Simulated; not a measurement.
C2H8BFSi can be A, `BC(F)C[SiH3]`, or B, `CB([SiH3])CF`.

Isolated molecules relaxed with PBE0-D4/def2-TZVP; ΔE leaves out vibrations. CCSD(T)/CBS adds triple-zeta CCSD(T) − MP2 to the extrapolated MP2 energy (def2 sets, frozen cores). Functionals use def2-TZVPP. B3LYP here is the variant with VWN-RPA as its local correlation; programs differ in this. Each species was taken in one conformer, which may not be the lowest.

(1) Which isomer does CCSD(T)/CBS put lower? Give the gap. (Best estimate.)

(2) Give E(B) − E(A) in kcal/mol with MP2/def2-TZVPP, B3LYP-D4, CCSD(T)/def2-TZVPP, PBE0-D4, B3LYP, r2SCAN-D4, HF/def2-TZVPP. (Estimate.)

Largest T1 diagnostic: 0.012.

Answers

(1) The calculation gave: B, by 8.6 kcal/mol.

(2) The program gave: MP2/def2-TZVPP -6.9, B3LYP-D4 -10.2, CCSD(T)/def2-TZVPP -8.4, PBE0-D4 -11.1, B3LYP -10.6, r2SCAN-D4 -10.4, HF/def2-TZVPP -8.6. None reverses the order clearly.

From PBE to PBE0 (25 % exact exchange), in def2-TZVPP and without D4, E(B) − E(A) moves by +0.8 kcal/mol.

Wall times of runs on species here (13 atoms): PBE0-D4/def2-TZVPP single point (2 runs), 3.2 to 6.5 s each; PBE0-D4/def2-TZVP vibrational analysis, 5.4 min. They ran on 4 threads of Arm Neoverse V1 (where recorded). Some hosts were shared with other jobs. The program was a development build.
